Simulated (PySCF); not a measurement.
Al(H)(Me)2(OH2) (C₂H₉AlO), SMILES O.[CH3][AlH][CH3] (of its parts, which are bonded in the computed structure), neutral, multiplicity 1. Atoms are numbered in the order given.

```xyz
13

Al     0.3948    -0.2628    -0.2046
H      1.7946    -0.0786    -0.9840
C      0.4654    -0.3864     1.7712
H      1.2093     0.2873     2.2344
H      0.7454    -1.4084     2.0845
H     -0.5124    -0.1832     2.2465
C     -1.0771    -1.1644    -1.1508
H     -2.0468    -1.0259    -0.6408
H     -0.9009    -2.2541    -1.2047
H     -1.1963    -0.8142    -2.1909
O     -0.1171     1.7285    -0.2955
H     -0.1268     2.1307     0.5851
H      0.5090     2.2389    -0.8288
```
Charge 0, spin multiplicity 1.

Geometry: ωB97X-D3(BJ)/def2-SVP. The structure was generated by enumeration; whether it is a known compound was not checked.

Method: ωB97X/def2-TZVP (PySCF).

ESP charges are fitted to the potential on shells at 1.4 to 2.0 van der Waals radii. Atomic charges (e):

```
atom    IAO  Löwdin  Mulliken  ESP fit
----  -----  ------  --------  -------
Al1    0.89   -0.04      0.51     1.01
H2    -0.27   -0.13     -0.18    -0.41
C3    -0.82   -0.52     -0.64    -0.93
H4     0.13    0.12      0.11     0.14
H5     0.15    0.13      0.13     0.19
H6     0.13    0.12      0.11     0.18
C7    -0.81   -0.51     -0.61    -0.72
H8     0.13    0.13      0.11     0.13
H9     0.14    0.13      0.12     0.12
H10    0.14    0.13      0.11     0.12
O11   -0.60    0.02     -0.52    -0.68
H12    0.40    0.21      0.38     0.43
H13    0.40    0.20      0.38     0.42
```
